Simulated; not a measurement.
Geometry optimisation, DFT PBE-D3(BJ), scalar-relativistic, plane waves, PAW.

Input:

```yaml
crystal:
  lattice:
    - [7.6, 0.0, 0.0]
    - [-3.8, 6.581793, 0.0]
    - [0.0, 0.0, 14.9]
  atoms:
    - { symbol: Zr, position: [0.0, 0.0, 0.1644295] }
    - { symbol: Se, position: [0.3333333, 0.1666667, 0.261745] }
    - { symbol: Se, position: [0.1666667, 0.3333333, 0.0671141] }
    - { symbol: Zr, position: [0.0, 0.5, 0.1644295] }
    - { symbol: Se, position: [0.3333333, 0.6666667, 0.261745] }
    - { symbol: Se, position: [0.1666667, 0.8333333, 0.0671141] }
    - { symbol: Zr, position: [0.5, 0.0, 0.1644295] }
    - { symbol: Se, position: [0.8333333, 0.1666667, 0.261745] }
    - { symbol: Se, position: [0.6666667, 0.3333333, 0.0671141] }
    - { symbol: Zr, position: [0.5, 0.5, 0.1644295] }
    - { symbol: Se, position: [0.8333333, 0.6666667, 0.261745] }
    - { symbol: Se, position: [0.6666667, 0.8333333, 0.0671141] }
    - { symbol: F, position: [0.5711673, 0.4056629, 0.3818792] }
    - { symbol: H, position: [0.51969, 0.4824972, 0.4087248] }
basis:
  ecutwfc: 420.0
kpoints:
  mp_grid: { grid: [2, 2, 1] }
hamiltonian:
  xc: pbe
  dispersion: d3bj
scf:
  occupations: { method: gaussian, width: 0.02 }
  lower_state_search: "off"
relax:
  f_tol: 0.03
  max_steps: 60
  adjacent_minimum: "off"
```

Launched with:

```bash
$ dft run input.yaml --threads 2 --pin off --max-ram 5120MiB --backend cpu --events-out ev --progress --plain --runs-dir out
```

**Question.** Where does it end, and by what steps?

**Answer.** It converged. The force dipped under the threshold on the way, but the program's further checks kept it going. Limits of this set-up: slab without dipole correction, a typed lattice constant that wasn't relaxed here. After 21 steps the energy has fallen by 1.252 eV; F13 moved furthest, 1.66 Å.

```tsv
step	energy less start (eV)	largest force component (eV/Å)	accepted
0	0.0000	1.550	yes
1	-0.7987	1.141	yes
2	-0.9656	0.854	yes
3	-1.0492	1.290	yes
4	-1.1291	0.154	yes
5	-1.1604	0.077	yes
6	-1.1757	0.074	yes
7	-1.1827	0.694	yes
8	-1.1983	0.664	yes
9	-1.2203	0.375	yes
10	-1.2287	0.195	yes
11	-1.2396	0.122	yes
12	-1.2429	0.066	yes
13	-1.2392	0.332	no
14	-1.2472	0.061	yes
15	-1.2480	0.082	yes
16	-1.2492	0.040	yes
17	-1.2497	0.062	yes
18	-1.2504	0.060	yes
19	-1.2485	0.111	no
20	-1.2518	0.028	yes
21	-1.2521	0.017	yes
```

```xyz
14
Lattice="7.6000 0.0000 0.0000 -3.8000 6.5818 0.0000 0.0000 0.0000 14.9000" Properties=species:S:1:pos:R:3
Zr 0.267 -0.090 2.372
Se 2.052 0.967 3.952
Se 0.160 2.096 0.800
Zr -1.784 3.106 2.369
Se 0.205 4.307 3.951
Se -1.739 5.426 0.786
Zr 3.969 -0.093 2.365
Se 5.845 1.032 3.955
Se 4.002 2.097 0.778
Zr 2.043 3.271 2.351
Se 3.961 4.287 3.931
Se 2.029 5.359 0.780
F 1.708 3.333 6.756
H 1.198 3.657 6.033
```

Whether the end is a true minimum wasn't checked by a vibrational analysis.

The run took 2 min on 2 threads of Intel(R) Xeon(R) CPU @ 2.80GHz (Skylake/Cascade Lake), on a shared host, peak memory 1.4 GiB.
